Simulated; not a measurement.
A set of 12 reactions (redistribution), with CCSD(T)/CBS values in kJ/mol:

```tsv
reaction	ΔE
`C[B](N)[GaH2]` + `BNC(C)=O` → `BNB(C)N` + `C[C](=O)[GaH2]`	-74.3
`NB(Cl)[O][GeH3]` + `FC([SiH3])Br` → `F[CH]([GeH3])Br` + `NB(Cl)O[SiH3]`	-55.6
`C[O][GeH]([F])[O]C` + `C#C[SiH](F)Cl` → `C[O][GeH]([F])[F]` + `C#C[SiH](Cl)OC`	4.5
`S[SiH2][SeH]` + `CN[Si](F)(Cl)OC` → `C[Se][SiH2]S` + `CN[Si](O)(F)Cl`	-56.6
`[CH3][Mg][O][SiH3]` + `[AlH2][SiH2][SiH3]` → `[MgH][O][SiH3]` + `C[SiH2][SiH2][AlH2]`	-2.0
`[NH2][Al]([F])[SiH3]` + `CC[C@@]12[C@H]3[C@H]4[C@H]5[C@@H]1[Hf]4532([NH2])([NH2])[F]` → `C[CH2][Al]([NH2])[F]` + `[NH2][Hf]1234([NH2])([F])[C@@H]5[C@H]1[C@H]2[C@@]3([SiH3])[C@@H]54`	-16.9
`[CH3][GeH]([CH3])[Cl]` + `OBBS` → `[CH3][GeH]([SH])[Cl]` + `CBBO`	47.0
`C[O][Al]1[CH2][NH]1` + `ClB1C[SiH2]1` → `[Cl][Al]1[CH2][NH]1` + `COB1C[SiH2]1`	-82.5
`[SiH3][O][Sc]([Cl])[Cl]` + `CB(Cl)O[SiH3]` → `[SiH3][O][Sc]([Cl])[O][SiH3]` + `CB(Cl)Cl`	66.5
`C[NH][InH][OH]` + `[CH3][AlH][Cl]` → `[OH][InH2]` + `C[NH][Al]([CH3])[Cl]`	-82.7
`N[B]([GeH3])CF` + `CO[SiH2]S[SiH3]` → `CO[SiH2][S][GeH3]` + `NB([SiH3])CF`	16.8
`[NH2][GeH2][Cl]` + `FB(S)O[SiH3]` → `[NH2][GeH]([F])[Cl]` + `[SiH3]OBS`	69.7
```

Isolated molecules relaxed with PBE0-D4/def2-TZVP; ΔE leaves out vibrations. CCSD(T)/CBS adds triple-zeta CCSD(T) − MP2 to the extrapolated MP2 energy (def2 sets, frozen cores). DFT in def2-TZVPP. B3LYP here is the variant with VWN-RPA as its local correlation; programs differ in this. def2 core potentials past Kr. For Br, Ga, Ge, Hf, In, Mg, Sc, Se outer-core shells are correlated without core-valence functions, which leaves a few kJ/mol of doubt a bond. Scalar relativity is left out up to krypton. Each species was taken in one conformer, which may not be the lowest.

Question: Give the mean, mean absolute and largest difference (level minus CCSD(T)/CBS, kJ/mol) for: PBE-D4, r2SCAN-D4, ωB97M-V, PBE, r2SCAN, B3LYP, MP2/def2-TZVPP, SCS-MP2/def2-TZVPP, CCSD/def2-TZVPP, CCSD(T)/def2-TZVPP, HF/def2-QZVPP, SCS-MP2/def2-QZVPP, MP2/CBS(def2), CCSD/CBS(def2). (Estimate.)

Answer: Computed: 
```
             level  mean  mean absolute  largest
            PBE-D4  -0.2            4.5     10.0
         r2SCAN-D4  -1.3            4.0    -11.7
           ωB97M-V  -1.5            4.4     -9.7
               PBE   0.2            4.1      9.3
            r2SCAN  -1.2            3.7    -11.1
             B3LYP  -0.7            3.5     -8.5
    MP2/def2-TZVPP  -1.4            2.8     -6.3
SCS-MP2/def2-TZVPP  -1.2            2.4     -5.2
   CCSD/def2-TZVPP   0.0            2.8     -6.8
CCSD(T)/def2-TZVPP   0.0            2.4     -5.1
     HF/def2-QZVPP  -1.0            8.4     18.5
SCS-MP2/def2-QZVPP  -1.4            2.1     -6.8
     MP2/CBS(def2)  -1.4            3.2     -8.3
    CCSD/CBS(def2)   0.0            1.1      2.4
```

The largest T1 diagnostic in the set is 0.017, for `C[C](=O)[GaH2]` (customary mark 0.02).

CCSD(T)/CBS is a level of theory with its own doubt, and the functionals carry their triple-zeta basis error, so these figures describe this set and don't rank the functionals.

Wall-clock times of runs on species here (5 to 24 atoms): PBE-D4/def2-TZVPP single point (48 runs), 0.95 to 20 s each on 2 to 4 threads, plus one NVIDIA H100 GPU for 7 of the runs; CCSD(T)/def2-QZVPP single point, 5 s on one NVIDIA H100 GPU, with 2 threads; B97M-V/def2-TZVPP single point (34 runs), 3 to 49 s each on 2 to 4 threads, plus one NVIDIA H100 GPU for 4 of the runs; wB97M-V/def2-TZVPP single point (48 runs), 3.4 to 29 s each on 2 to 4 threads, plus one NVIDIA H100 GPU for 7 of the runs; PBE0-D4/def2-TZVP relaxation (48 runs), 7.5 s to 3.1 min each on 2 to 4 threads, plus one NVIDIA H100 GPU for 8 of the runs; PBE0-D4/def2-TZVP vibrational analysis (32 runs), 24 s to 5.3 min each on 2 to 4 threads, plus one NVIDIA H100 GPU for 2 of the runs. They ran on various AMD EPYC, Arm Neoverse and Intel Xeon processors (where recorded). Some hosts and some GPUs were shared, and the program was a development build.
